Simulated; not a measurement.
Consider the homolysis of the B–C bond: `FB(F)C1CC1` → `F[B]F`• + `[CH]1CC1`•.

Gas-phase electronic energies from the program, PBE0-D4/def2-TZVP geometries. CCSD(T)/CBS is the MP2 limit (def2-TZVPP, def2-QZVPP) plus CCSD(T) − MP2 in def2-TZVPP, frozen cores. This one scheme is used for every species. DFT in def2-TZVPP. B3LYP here is the variant with VWN-RPA as its local correlation; programs differ in this. HSE06 is defined as in plane-wave codes. Open shells (•) are unrestricted, without spin–orbit coupling. Each species was taken in one conformer, which may not be the lowest.

`FB(F)C1CC1`:

Cartesian coordinates in Å:
```
F 0.458 -0.101 2.187
B 1.155 0.182 1.093
F 2.432 0.481 1.277
C 0.506 0.159 -0.293
C -0.954 0.566 -0.420
C -0.591 -0.858 -0.564
H 1.136 0.405 -1.140
H -1.465 0.875 0.483
H -1.221 1.124 -1.308
H -0.605 -1.298 -1.553
H -0.851 -1.536 0.239
```

`F[B]F`•:

Z-matrix (Å, degrees):
```
B
F 1 1.306
F 1 1.306 2 121.1
```

`[CH]1CC1`•:

Z-matrix (Å, degrees):
```
C
C 1 1.523
C 1 1.459 2 58.5
H 1 1.087 2 116.7 3 109.0
H 1 1.087 2 119.0 3 -108.3
H 2 1.087 1 116.7 3 -109.0
H 2 1.087 1 119.0 3 108.3
H 3 1.079 1 132.7 2 -124.4
```

| level | ΔE (kJ/mol) | difference from CCSD(T)/CBS |
| --- | --- | --- |
| r2SCAN-D4 | 477.1 | -38.2 |
| r2SCANh-D4 | 478.6 | -36.7 |
| HSE06-D4 | 496.0 | -19.3 |
| BHLYP-D4 | 494.5 | -20.8 |
| ωB97X-V | 514.1 | -1.2 |
| ωB97M-V | 519.4 | 4.1 |
| PBE | 483.3 | -32.0 |
| B3LYP | 479.6 | -35.7 |
| r2SCANh | 476.5 | -38.8 |
| r2SCAN0 | 478.4 | -36.9 |
| RPA@PBE/def2-TZVPP | 494.7 | -20.6 |
| CCSD(T)/def2-SVP | 509.4 | -5.9 |
| HF/def2-TZVPP | 397.5 | -117.8 |
| MP2/def2-TZVPP | 521.2 | 5.9 |
| CCSD(T)/def2-TZVPP | 508.9 | -6.4 |
| HF/def2-QZVPP | 396.0 | -119.3 |
| CCSD(T)/CBS | 515.3 | 0 |

(1) What do rigid-rotor, harmonic-oscillator terms from PBE0-D4/def2-TZVP frequencies (298.15 K, 1 bar) make of the CCSD(T)/CBS value? (Best estimate.)

Largest T1 diagnostic among the species: 0.015.

## Answers

(1) The program gave: ΔZPE = -21.3 kJ/mol, ΔH = +498.0 kJ/mol, ΔS = 178 J/(mol·K), ΔG = +445.0 kJ/mol. Open shells count their whole term as degenerate.

The D4 term adds +11.4 kJ/mol with B3LYP and +6.2 kJ/mol with PBE0; it sums over pairs of atoms, weighted by their polarisabilities, and B3LYP, whose exchange is more repulsive, gets the larger term. At CCSD(T), def2-SVP lies −5.9 kJ/mol from the extrapolated value and def2-TZVPP −6.4 kJ/mol.

CCSD(T)/CBS has its own doubt, a few kJ/mol and more with outer-core shells, so smaller differences from it don't rank the levels.

Wall-clock times of runs on species here (3 to 11 atoms): HSE06-D4/def2-TZVPP single point, 1.2 s on 2 threads; CCSD(T)/def2-SVP single point (3 runs), 1.3 to 8 s each on 2 to 4 threads; r2SCAN-D4/def2-TZVPP single point (3 runs), 2.4 to 5 s each on 2 to 4 threads; wB97M-V/def2-TZVPP single point (3 runs), 2.8 to 12 s each on 2 to 4 threads; PBE0-D4/def2-TZVP relaxation (3 runs), 7.5 s to 2.4 min each on 2 to 4 threads; PBE0-D4/def2-TZVP vibrational analysis (3 runs), 7 s to 2.6 min each on 2 to 4 threads. The processor was Arm Neoverse V1 (where recorded). Some hosts were shared with other jobs. The program was a development build.
